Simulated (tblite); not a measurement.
Compound: C5H12OSeSi.
Bonds: C1–C2 (double), C2–Se3, Se3–Si4, Si4–O5, O5–C6, C6–C7, C6–C8. Hydrogens: H9, H10 on C1; H11 on C2; H12, H13 on Si4; H14 on C6; H15, H16, H17 on C7; H18, H19, H20 on C8.

Computed with GFN2-xTB (tblite), gas phase: L-BFGS steps from a force-field or distance-geometry start until the largest atomic force falls under 0.01 eV/Å.

Step 50: E = -703.1363 eV
```
atom  x, y, z in Å  |  force x, y, z in eV/Å
C1      4.5573    0.4063    0.4334   -0.021   0.012   0.026
C2      3.2654    0.6410    0.3001    0.022  -0.026  -0.035
Se3     1.9012   -0.6688    0.5457    0.046   0.004   0.101
Si4     0.6086   -0.0700   -1.2432   -0.008   0.004  -0.067
O5     -0.9479   -0.2405   -0.9128   -0.032  -0.063  -0.038
C6     -1.7087   -0.2616    0.2723    0.024   0.009   0.012
C7     -2.5517   -1.5295    0.2659   -0.029   0.005   0.008
C8     -2.5409    1.0127    0.3443    0.020   0.032  -0.023
H9      5.2734    1.2037    0.3110    0.031  -0.069   0.000
H10     4.9383   -0.5737    0.6710   -0.007   0.057   0.014
H11     2.8818    1.6215    0.0514    0.000   0.012   0.005
H12     0.9685    1.3192   -1.5329   -0.031  -0.014  -0.010
H13     0.8341   -1.0210   -2.3217   -0.006   0.064  -0.025
H14    -1.0279   -0.2958    1.1346    0.084   0.015   0.035
H15    -3.1765   -1.5500   -0.6232   -0.019  -0.012   0.003
H16    -3.1786   -1.5727    1.1508   -0.028   0.025   0.017
H17    -1.8976   -2.3976    0.2582   -0.011  -0.020  -0.036
H18    -1.8757    1.8720    0.3086   -0.017   0.040   0.034
H19    -3.1157    1.0464    1.2665    0.012  -0.034  -0.050
H20    -3.2125    1.0692   -0.5091   -0.030  -0.042   0.030
```

Step 51: E = -703.1383 eV
```
atom  x, y, z in Å  |  force x, y, z in eV/Å
C1      4.5577    0.4047    0.4369   -0.028  -0.004   0.017
C2      3.2677    0.6418    0.2899    0.004  -0.038  -0.011
Se3     1.8980   -0.6663    0.5436    0.099   0.063   0.090
Si4     0.6050   -0.0656   -1.2421   -0.022   0.046  -0.082
O5     -0.9502   -0.2503   -0.9110   -0.008  -0.059  -0.027
C6     -1.7090   -0.2650    0.2763    0.045   0.014  -0.013
C7     -2.5530   -1.5313    0.2706   -0.024   0.005   0.011
C8     -2.5375    1.0115    0.3424    0.011   0.032  -0.011
H9      5.2776    1.1984    0.3126    0.030  -0.071   0.001
H10     4.9325   -0.5753    0.6848   -0.001   0.065   0.016
H11     2.8916    1.6234    0.0313   -0.018  -0.023   0.007
H12     0.9551    1.3286   -1.5296   -0.035  -0.043   0.006
H13     0.8354   -1.0045   -2.3294   -0.010   0.052  -0.027
H14    -1.0271   -0.2980    1.1391    0.063   0.016   0.008
H15    -3.1734   -1.5530   -0.6209   -0.029  -0.015  -0.013
H16    -3.1843   -1.5713    1.1519   -0.033   0.016   0.037
H17    -1.8980   -2.3984    0.2671   -0.018  -0.034  -0.031
H18    -1.8659    1.8671    0.3233   -0.056   0.033   0.032
H19    -3.1294    1.0392    1.2541    0.032  -0.016  -0.039
H20    -3.1979    1.0750   -0.5198   -0.001  -0.039   0.028
```

Step 52: E = -703.1404 eV
```
atom  x, y, z in Å  |  force x, y, z in eV/Å
C1      4.5548    0.4029    0.4412   -0.005  -0.008   0.003
C2      3.2676    0.6446    0.2832   -0.032  -0.045   0.022
Se3     1.8917   -0.6595    0.5450    0.122   0.110   0.053
Si4     0.6010   -0.0636   -1.2458   -0.019   0.076  -0.057
O5     -0.9527   -0.2608   -0.9128    0.011  -0.051  -0.004
C6     -1.7065   -0.2679    0.2790    0.063   0.011  -0.034
C7     -2.5533   -1.5320    0.2754   -0.010   0.015   0.018
C8     -2.5326    1.0104    0.3408    0.041  -0.026   0.022
H9      5.2809    1.1905    0.3164    0.030  -0.059   0.000
H10     4.9218   -0.5777    0.6941    0.018   0.030   0.027
H11     2.9013    1.6289    0.0224   -0.052  -0.031  -0.005
H12     0.9414    1.3337   -1.5324   -0.033  -0.050   0.015
H13     0.8399   -0.9918   -2.3391   -0.015   0.030  -0.030
H14    -1.0210   -0.2988    1.1412    0.024   0.013  -0.039
H15    -3.1730   -1.5525   -0.6157   -0.041  -0.013  -0.035
H16    -3.1860   -1.5706    1.1551   -0.030   0.007   0.057
H17    -1.8985   -2.3987    0.2694   -0.021  -0.052  -0.016
H18    -1.8598    1.8632    0.3305   -0.036   0.076   0.019
H19    -3.1330    1.0351    1.2442    0.010  -0.008   0.052
H20    -3.1890    1.0750   -0.5210   -0.024  -0.026  -0.067
```

Step 53: E = -703.1418 eV
```
atom  x, y, z in Å  |  force x, y, z in eV/Å
C1      4.5591    0.4005    0.4456   -0.023  -0.029  -0.004
C2      3.2743    0.6411    0.2638   -0.007   0.003   0.049
Se3     1.8946   -0.6539    0.5439    0.091   0.132  -0.010
Si4     0.5945   -0.0549   -1.2452   -0.033   0.070   0.001
O5     -0.9556   -0.2793   -0.9085    0.064  -0.030   0.001
C6     -1.7077   -0.2728    0.2851    0.045   0.001  -0.060
C7     -2.5578   -1.5355    0.2830   -0.002  -0.004   0.015
C8     -2.5283    1.0098    0.3379   -0.034   0.026   0.018
H9      5.2888    1.1828    0.3135    0.039  -0.041  -0.003
H10     4.9222   -0.5753    0.7233    0.004   0.041   0.021
H11     2.9155    1.6246   -0.0177   -0.045  -0.094  -0.001
H12     0.9193    1.3496   -1.5158   -0.030  -0.045   0.017
H13     0.8371   -0.9624   -2.3540   -0.016   0.018  -0.026
H14    -1.0212   -0.2999    1.1487   -0.013   0.000  -0.078
H15    -3.1674   -1.5638   -0.6162   -0.018   0.001  -0.005
H16    -3.2025   -1.5680    1.1550   -0.001   0.001   0.043
H17    -1.8996   -2.4013    0.2882   -0.064  -0.034  -0.001
H18    -1.8451    1.8591    0.3646   -0.159  -0.010   0.007
H19    -3.1640    1.0203    1.2216    0.105   0.020  -0.029
H20    -3.1613    1.0899   -0.5459    0.097  -0.025   0.046
```

Q: Estimate the geometry and energy of step 54. (The exact step hangs on the optimiser's Hessian estimate; all steps are aligned on step 53, rigid shifts and turns removed.)

A: E = -703.1439 eV, largest force 0.103 eV/Å
```
atom  x, y, z in Å  |  force x, y, z in eV/Å
C1      4.5558    0.4000    0.4461    0.023  -0.013  -0.004
C2      3.2717    0.6429    0.2676   -0.019   0.022   0.046
Se3     1.8929   -0.6480    0.5466    0.038   0.093  -0.024
Si4     0.5946   -0.0559   -1.2503   -0.006   0.038   0.040
O5     -0.9542   -0.2806   -0.9110    0.037  -0.026   0.000
C6     -1.7046   -0.2723    0.2834    0.027  -0.012  -0.043
C7     -2.5569   -1.5345    0.2830    0.002   0.001   0.011
C8     -2.5265    1.0097    0.3385   -0.002  -0.029   0.003
H9      5.2882    1.1794    0.3161    0.041  -0.021  -0.007
H10     4.9174   -0.5760    0.7194    0.018  -0.012   0.033
H11     2.9143    1.6274   -0.0077   -0.056  -0.056  -0.017
H12     0.9186    1.3462   -1.5217   -0.020  -0.006   0.006
H13     0.8398   -0.9661   -2.3558   -0.015   0.012  -0.028
H14    -1.0171   -0.2983    1.1462   -0.012  -0.008  -0.081
H15    -3.1704   -1.5607   -0.6137   -0.017   0.008  -0.003
H16    -3.1984   -1.5686    1.1576    0.008   0.005   0.038
H17    -1.9008   -2.4019    0.2822   -0.057  -0.028   0.007
H18    -1.8497    1.8608    0.3575   -0.084   0.042   0.003
H19    -3.1538    1.0230    1.2247    0.048   0.005   0.054
H20    -3.1660    1.0843   -0.5377    0.047  -0.017  -0.034
```

The energy changes by -0.0021 eV. The first-order estimate −F·Δx gives -0.0031 eV and the mean of the old and new forces, exact on a quadratic surface, -0.0021 eV. The step makes an angle of 73° with the force vector and moves no atom by more than 0.011 Å.

The cost below is that of the whole relaxation. The run took 2.6 s of wall time on an Arm Neoverse N1 with one thread, on a shared host.
